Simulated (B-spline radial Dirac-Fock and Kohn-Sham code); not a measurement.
Fr⁶⁺: non-radiative channels of the N7 vacancy

System: Fr⁶⁺, [Xe] 4f14 5d10 6s2 6p1.

Input file task.json (cfg lists n, l and occupation; rrms is the nuclear radius in fm):

```json
{"items": [{
  "Z": 87,
  "q": 6,
  "cfg": [[1, 0, 2], [2, 0, 2], [2, 1, 6], [3, 0, 2], [3, 1, 6], [3, 2, 10], [4, 0, 2], [4, 1, 6], [4, 2, 10], [4, 3, 14], [5, 0, 2], [5, 1, 6], [5, 2, 10], [6, 0, 2], [6, 1, 1]],
  "A": 223,
  "rrms": 5.6951,
  "do": ["binding", "quiet", "decay"],
  "holes": ["K", "L1", "L2", "L3", "M1", "M2", "M3", "M4", "M5", "N1", "N2", "N3", "N4", "N5", "N6", "N7"]
}]}
```

Run with: `python xray_run.py task.json out`

Level of theory: independent-particle rates on relativistic LDA orbitals of the hole state (multipoles up to L = 3, Coulomb Auger matrix elements, transition energies from Dirac-Fock); a radial B-spline solver. Kinetic energies are configuration averages from the vacuum level; the two-hole energies are estimated from single-hole states.

```
transition  kinetic energy (eV)  width (meV)  share (%)
   N7-O3P2                13.34        0.368        0.6
   N7-O3P3                20.69         1.40        2.3
   N7-O4O4                35.55         1.89        3.2
   N7-O4O5                40.54         23.7       39.7
   N7-O5O5                45.96         26.3       44.0
   N7-O4P1                82.87        0.565        0.9
   N7-O5P1                88.01         2.22        3.7
   N7-O5P2                103.3        0.401        0.7
   N7-O4P3                105.4        0.803        1.3
   N7-O5P3                110.6         1.87        3.1
```

The listed channels hold 100 % of the non-radiative rate. Summed by principal shells, of 0.0598 eV in all: NOO 86.9 %, NOP 12.9 %.

Values without a named source are computed, but for edge energies of neutral atoms, which are taken from tables.
